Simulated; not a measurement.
**Reading a saddle point**

A first-order saddle point of InH4O2F, closed shell, PBE0-D4/def2-TZVP, with one imaginary mode of 1012i cm⁻¹:

| atom | x (Å) | y (Å) | z (Å) |
| --- | --- | --- | --- |
| In1 | -0.3246 | -0.1124 | -0.2342 |
| H2 | 1.4691 | -0.6949 | 0.3878 |
| O3 | -0.3428 | 0.5315 | -2.0834 |
| O4 | -1.8057 | -1.0048 | 0.6847 |
| H5 | 1.3808 | 0.1893 | 0.8354 |
| F6 | 0.7839 | 1.2116 | 1.0915 |
| H7 | 0.4559 | 1.0200 | -2.2987 |
| H8 | -1.6166 | -1.1403 | 1.6168 |

Basis: def2-TZVPP and def2-QZVPP; cores frozen in the correlated methods. Filled d shells of the heavier atoms are correlated. Core potentials replace the inner electrons of the atoms past krypton. The def2 sets are not built for correlating such inner shells, so the correlated values are less sure here. Extrapolation: Hartree–Fock as exp(−7.88 √X), correlation as X^−2.97.

(1) Which contacts change along the imaginary mode, and what lies on either side? (A judgement: the text doesn't fix the answer.)

(2) Which side is lower, and how far does the saddle lie above each? (To be estimated.)

No T1 diagnostic of these runs exceeds 0.017.

## Answers

(1) By the calculation: The step is InH₃O₂ ([OH][InH][OH]) + HF → InH₂O₂F ([OH][In]([OH])[F]) + H₂, with the molecules in contact on both sides. Shortening one way: In1–F6, H2–H5; lengthening the same way: In1–H2, H5–F6.
```csv
pair,one side (Å),saddle (Å),other side (Å)
In1–F6,2.61,2.18,1.96
H2–H5,3.02,0.99,0.75
In1–H2,1.71,1.99,2.73
H5–F6,0.92,1.21,2.67
```

(2) By the calculation: The side with In1–F6, H2–H5 short is lower by 20.5 kJ/mol; the saddle lies 95.4 kJ/mol above it and 75.0 kJ/mol above the other (CCSD(T) at an estimated basis limit (MP2 extrapolated from triple and quadruple zeta, plus CCSD(T) − MP2 in triple zeta); electronic energies).

Labels in which every atom is bracketed show which atoms are joined, not bond orders.

For scale, one of the runs: CCSD(T)/def2-TZVPP, 199 basis functions, launched by `dft run in.yaml --threads 4 --pin off --events-out ev --progress --plain --max-ram 9574MiB`. Time: 86 s of wall clock on 4 CPU threads of an Arm Neoverse V1; the host was shared. Peak host memory: 2.9 GiB.
